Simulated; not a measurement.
Results of a calculation; reference values are marked as such.
Ionisation ladder of lead, from Pb XLV to Pb LXVI. Each ion is in the ground configuration listed by NIST, and IE = E(next ion) - E(this ion). Level of theory: scalar-relativistic Kohn-Sham, PBE, spin-unpolarised, spherical densities, point nucleus (a radial shooting solver on a logarithmic mesh with Libxc functionals).

species        configuration  E (hartree)  IE, Delta-SCF (eV)  -e(HOMO) (eV)  HOMO  <r> HOMO (bohr)  IE, NIST (eV)       kind  error (eV)
Pb XLV              [Kr] 4d2  -19593.4978              2212.6         2181.8    4d            0.360           2230     theory       -17.4
Pb XLVI             [Kr] 4d1  -19512.1866              2277.0         2245.9    4d            0.357           2292     theory       -15.0
Pb XLVII                [Kr]  -19428.5098              2593.0         2562.6    4p            0.358           2543     theory       +50.0
Pb XLVIII  [Ar] 3d10 4s2 4p5  -19333.2197              2657.4         2626.9    4p            0.357           2605     theory       +52.4
Pb XLIX    [Ar] 3d10 4s2 4p4  -19235.5611              2722.1         2691.4    4p            0.355           2671     theory       +51.1
Pb L       [Ar] 3d10 4s2 4p3  -19135.5254              2787.0         2756.2    4p            0.353           2735     theory       +52.0
Pb LI      [Ar] 3d10 4s2 4p2  -19033.1054              2852.0         2821.1    4p            0.351           2965     theory      -113.0
Pb LII     [Ar] 3d10 4s2 4p1  -18928.2965              2917.1         2886.2    4p            0.350           3036     theory      -118.9
Pb LIII        [Ar] 3d10 4s2  -18821.0949              3229.8         3197.5    4s            0.338           3211     theory       +18.8
Pb LIV         [Ar] 3d10 4s1  -18702.4026              3297.7         3265.1    4s            0.337           3282  semi-emp.       +15.6
Pb LV              [Ar] 3d10  -18581.2131              5462.5         5391.7    3d            0.155           5414     theory       +48.5
Pb LVI              [Ar] 3d9  -18380.4691              5611.4         5539.9    3d            0.154           5555     theory       +56.4
Pb LVII             [Ar] 3d8  -18174.2533              5761.8         5689.5    3d            0.152           5703     theory       +58.8
Pb LVIII            [Ar] 3d7  -17962.5119              5913.6         5840.6    3d            0.151           5862     theory       +51.6
Pb LIX              [Ar] 3d6  -17745.1914              6066.8         5993.1    3d            0.150           6015     theory       +51.8
Pb LX               [Ar] 3d5  -17522.2394              6221.5         6147.1    3d            0.149           6162     theory       +59.5
Pb LXI              [Ar] 3d4  -17293.6043              6377.5         6302.4    3d            0.148           6442     theory       -64.5
Pb LXII             [Ar] 3d3  -17059.2357              6534.8         6459.1    3d            0.147           6597     theory       -62.2
Pb LXIII            [Ar] 3d2  -16819.0846              6693.5         6617.1    3d            0.147           6767     theory       -73.5
Pb LXIV             [Ar] 3d1  -16573.1034              6853.4         6776.4    3d            0.146           6924     theory       -70.6
Pb LXV                  [Ar]  -16321.2467              7534.1         7467.4    3p            0.163           7362     theory      +172.1
Pb LXVI         [Ne] 3s2 3p5  -16044.3750              7677.3         7610.2    3p            0.162           7500     theory      +177.3

Reference values: NIST Atomic Spectra Database (exp. = measured, semi-emp. = semi-empirical, theory = theoretical value adopted there). The ionisation energy per charge of the ion left behind rises most, in proportion, at Pb LV ([Ar] 3d10), from 61.069 to 99.319 eV. Spin polarisation and multiplet splitting are left out, so open shells lie too high by an amount that depends on their filling. Spin-orbit splitting is averaged out at the scalar-relativistic level.

Beside tabulated values, note that spin-unpolarised runs miss the spin-polarisation part of the exchange energy of open shells, and scalar-relativistic runs lack spin-orbit coupling.

Run times: 23 timed runs behind this needed 0.07 to 0.12 s of wall time each (median 0.09 s), on one thread (processor not recorded).
